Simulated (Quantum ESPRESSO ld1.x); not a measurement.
Results of a calculation; reference values are marked as such.
Pa58+, configuration [Ar] 3d10 4s2 4p3. Level of theory: scalar-relativistic Kohn-Sham, LDA (Slater exchange, VWN5 correlation), spin-polarised, spherical densities, point nucleus; open shells are filled with parallel spins first (ld1.x of Quantum ESPRESSO 7.5).

Normalised radial functions P(r) = r R(r), r in bohr:

```
   r/bohr * 3p up, o 3p down, + 3d up (the largest magnitude, 2.84, reaches the edge; | marks zero, & curves that meet)
 0.002032                             +&
 0.002583                             +&
 0.003257                             +&
 0.004141                             + &
 0.005222                             +  &
 0.006639                             +   &
 0.008439                             +    &
  0.01064                             +      &
  0.01353                             |+       &
  0.01706                             | +         &
  0.02169                             |  +          &
  0.02757                             |   +           &
  0.03477                             |      +        &
  0.04421                             |          + &
   0.0562                             |     &         +
  0.07087                         &   |                    +
   0.0901              &              |                        +
   0.1136     &                       |                          +
   0.1444  &                          |                        +
   0.1836      o*                     |                  +
   0.2316               &             |           +
   0.2944                       &     |    +
   0.3742                           & | +
    0.472                             &
      0.6                             &
   0.7566                             &
   0.9619                             &
```

3p up: eigenvalue -7512.9 eV, 1 radial node at r = 0.0653 bohr, <r> = 0.151 bohr, 90 % of the charge inside 0.225 bohr. 3p down: eigenvalue -7508.1 eV, 1 radial node at r = 0.0653 bohr, <r> = 0.151 bohr, 90 % of the charge inside 0.225 bohr. 3d up: eigenvalue -6685.1 eV, 0 radial nodes, <r> = 0.137 bohr, 90 % of the charge inside 0.210 bohr.

Timing: the run behind this took 0.68 s of wall time on one thread (processor not recorded).
